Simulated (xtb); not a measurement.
xtb input:

```bash
xtb mol.xyz --gfn 2 --sp --chrg 0 --uhf 2
```
mol.xyz:
```
4

Al    -0.09986280    -0.13040329     0.16035459
H      1.29902809     0.23450594     0.81841256
H     -0.16868356     1.06853116    -1.28130801
H      0.16787192     0.39220571    -1.62171419
```

Task: Predict the final energy.

Result: -2.37934 Eh (GFN2-xTB).
